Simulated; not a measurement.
The numbers below are computed, except where a source is named.
Species: Md XXXIX. Configuration: [Kr] 4d10 4f14 5s2 5p1 (the NIST ground configuration). Code: a radial shooting solver on a logarithmic mesh with Libxc functionals. Model: Dirac Kohn-Sham, PBE, spin-unpolarised, spherical densities, finite nucleus; open shells fill j = l - 1/2 first; Fermi nuclear charge, rms radius 5.89 fm (estimated from 0.836 A^(1/3) + 0.57 fm).

Unscreened Slater integrals over Kohn-Sham orbitals (cm^-1). Large and small components are both included. Empty in this configuration: 5p3/2.

\begin{tabular}{lr}
integral & value \\ \hline
F0(5p1/2,5p1/2) & 378010 \\
F0(5p1/2,5s1/2) & 380270 \\
G1(5p1/2,5s1/2) & 260840 \\
F0(5p1/2,4f7/2) & 452970 \\
G4(5p1/2,4f7/2) & 49650 \\
F0(5p1/2,4f5/2) & 454540 \\
G2(5p1/2,4f5/2) & 52651 \\
F0(5p1/2,5p3/2) & 358350 \\
G2(5p1/2,5p3/2) & 175230 \\
F0(5s1/2,5s1/2) & 382660 \\
F0(5s1/2,4f7/2) & 456830 \\
G3(5s1/2,4f7/2) & 53290 \\
F0(5s1/2,4f5/2) & 458400 \\
G3(5s1/2,4f5/2) & 51992 \\
F0(5s1/2,5p3/2) & 360220 \\
G1(5s1/2,5p3/2) & 225860 \\
F0(4f7/2,4f7/2) & 683440 \\
F2(4f7/2,4f7/2) & 360380 \\
F4(4f7/2,4f7/2) & 234710 \\
F6(4f7/2,4f7/2) & 171570 \\
F0(4f7/2,4f5/2) & 688950 \\
F2(4f7/2,4f5/2) & 362470 \\
F4(4f7/2,4f5/2) & 235890 \\
G2(4f7/2,4f5/2) & 357860 \\
G4(4f7/2,4f5/2) & 233020 \\
G6(4f7/2,4f5/2) & 170320 \\
F0(4f7/2,5p3/2) & 419050 \\
F2(4f7/2,5p3/2) & 138820 \\
G2(4f7/2,5p3/2) & 39911 \\
G4(4f7/2,5p3/2) & 38449 \\
F0(4f5/2,4f5/2) & 694650 \\
F2(4f5/2,4f5/2) & 364800 \\
F4(4f5/2,4f5/2) & 237260 \\
F0(4f5/2,5p3/2) & 420380 \\
F2(4f5/2,5p3/2) & 137250 \\
G2(4f5/2,5p3/2) & 39132 \\
G4(4f5/2,5p3/2) & 37697 \\
F0(5p3/2,5p3/2) & 342750 \\
F2(5p3/2,5p3/2) & 182900 \\
\end{tabular}

The calculation behind this took 0.11 s on one thread (processor not recorded).
